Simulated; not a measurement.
A nudged elastic band was laid between two geometries of BH$_{4}$SSb (7 atoms, charge 0, multiplicity 1).

Level of theory: RKS PBE-D4/def2-SVP.

```json
{
 "movable images": "5",
 "climbing image": "yes",
 "spring": "5.0 eV/Å²",
 "optimiser": "quadratic models (default)",
 "start path": "through a guess of the saddle point",
 "force threshold": "0.05 eV/Å",
 "iteration limit": "60",
 "end points": "relaxed"
}
```

First end point:

```xyz
7
Properties=species:S:1:pos:R:3
S -0.873 -1.404 -0.868
B -0.558 0.208 -0.190
Sb 0.833 0.433 1.571
H -1.842 -1.087 -1.781
H -1.155 1.181 -0.601
H 1.840 1.529 0.683
H 1.817 -0.928 1.142
```

Last end point:

```xyz
7
Properties=species:S:1:pos:R:3
S -0.506 -0.357 -1.771
B -0.620 0.021 -0.038
Sb 1.073 1.094 0.995
H -1.765 -0.849 -1.983
H -1.639 -0.206 0.579
H 2.310 0.400 0.001
H 1.209 -0.170 2.171
```

(1) Which bonds break or form, and what moves?

(2) What energy profile does the band end with?

(3) What is the geometry of the highest image?

(4) What are the harmonic wavenumbers there?

Results:

(1) No bond is made or broken.  The two ends are copies of one structure, up to a mirror image or an exchange of like atoms.

(2) It converged. The highest image is number 3 of 0 to 6, 11.2 kJ/mol above the ends, which have the same energy within 2 meV. A vibrational analysis at the climbing image gives one clearly imaginary mode, 156i cm⁻¹: a first-order saddle point.

```
image  path coordinate (Å)  energy (kJ/mol)
    0                 0.00              0.0
    1                 0.60              2.2
    2                 1.21              7.8
    3                 1.81             11.2
    4                 2.43              7.7
    5                 3.05              2.0
    6                 3.67              0.0
```

(3) 
```xyz
7
Properties=species:S:1:pos:R:3
S -0.543 -0.829 -1.337
B -0.703 0.205 0.094
Sb 1.158 0.696 1.340
H -1.848 -0.858 -1.758
H -1.785 0.648 0.412
H 2.091 1.027 -0.088
H 1.690 -0.957 1.291
```

(4) 156i, 151, 383, 415, 547, 563, 750, 786, 806, 856, 993, 1857, 1864, 2538, 2585 cm⁻¹.

Time of the run: 3.8 min on 1 thread of Arm Neoverse V1, on a shared host, peak memory 0.11 GiB.
